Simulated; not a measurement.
Reactions of `[F][AlH][SH]`.

Gas-phase electronic energies from the program, PBE0-D4/def2-TZVP geometries. CCSD(T)/CBS adds triple-zeta CCSD(T) − MP2 to the extrapolated MP2 energy (def2 sets, frozen cores). This one scheme is used for every species. Double bonds are as drawn, so ΔE can hold a change between cis and trans. DFT in def2-TZVPP. def2 core potentials past Kr. For Br, Hf, Se outer-core shells are correlated without core-valence functions, which leaves a few kJ/mol of doubt a bond. Scalar relativity is left out up to krypton. Each species was taken in one conformer, which may not be the lowest. Close contacts that the SMILES don't draw, and that count in the energies: H···Al 1.94 Å in `CB[Se][AlH][SH]`.

```json
{"reaction": "`[F][AlH][SH]` + `C[SiH](N)S` → `[F][Al]([SH])[SH]` + `C[SiH2]N`", "CCSD(T)/CBS(def2) (eV)": "-0.40"}
{"reaction": "`[F][AlH][SH]` + `C[O][AlH][F]` → `[F][Al]([F])[SH]` + `C[O][AlH2]`", "CCSD(T)/CBS(def2) (eV)": "0.15"}
{"reaction": "`[F][AlH][SH]` + `CC(C)[NH][Hf]([Cl])([Cl])[Cl]` → `CC(C)[NH][AlH][F]` + `[SH][Hf]([Cl])([Cl])[Cl]`", "CCSD(T)/CBS(def2) (eV)": "0.17"}
{"reaction": "`[F][AlH][SH]` + `C[SiH2]C` → `C[SiH2][CH2][AlH][SH]` + H–F", "CCSD(T)/CBS(def2) (eV)": "1.74"}
{"reaction": "`[F][AlH][SH]` + `O[Si]1(F)C[Se]1` → `[OH][Al]([F])[SH]` + `F[SiH]1C[Se]1`", "CCSD(T)/CBS(def2) (eV)": "-0.36"}
{"reaction": "`[F][AlH][SH]` + `C[N](C)[ZnH]` → `C[N](C)[AlH][SH]` + `[F][ZnH]`", "CCSD(T)/CBS(def2) (eV)": "0.19"}
{"reaction": "`[F][AlH][SH]` + `CB[Se]CF` → `CB[Se][AlH][SH]` + `FCF`", "CCSD(T)/CBS(def2) (eV)": "?"}
{"reaction": "`[F][AlH][SH]` + `O/C([SiH3])=C\\Cl` → `[F][Al]([SiH3])[SH]` + `O/C=C\\Cl`", "CCSD(T)/CBS(def2) (eV)": "?"}
{"reaction": "`[F][AlH][SH]` + `COB(N)Br` → `C[O][AlH][SH]` + `NB(F)Br`", "CCSD(T)/CBS(def2) (eV)": "0.47"}
{"reaction": "`[F][AlH][SH]` + `NCF` → `FC[NH][AlH][SH]` + H–F", "CCSD(T)/CBS(def2) (eV)": "?"}
```

Fill in the missing values. (Best estimate.)

The program gave: `[F][AlH][SH]` + `CB[Se]CF` → `CB[Se][AlH][SH]` + `FCF`: +0.77 eV; `[F][AlH][SH]` + `O/C([SiH3])=C\Cl` → `[F][Al]([SiH3])[SH]` + `O/C=C\Cl`: -0.10 eV; `[F][AlH][SH]` + `NCF` → `FC[NH][AlH][SH]` + H–F: +1.01 eV.

Largest T1 diagnostic: 0.018, for `[F][ZnH]`.

Wall-clock times of runs on species here (2 to 16 atoms): PBE0-D4/def2-TZVPP single point (30 runs), 0.15 to 22 s each on 2 to 5 threads, plus one NVIDIA H100 GPU for 3 of the runs; PBE0-D4/def2-TZVP vibrational analysis (20 runs), 1.2 s to 3.8 min each on 2 to 5 threads, plus one NVIDIA H100 GPU for one of the runs. They ran on various AMD EPYC, Arm Neoverse and Intel Xeon processors (where recorded). Some hosts and some GPUs were shared, so the times are rough. The program was a development build.
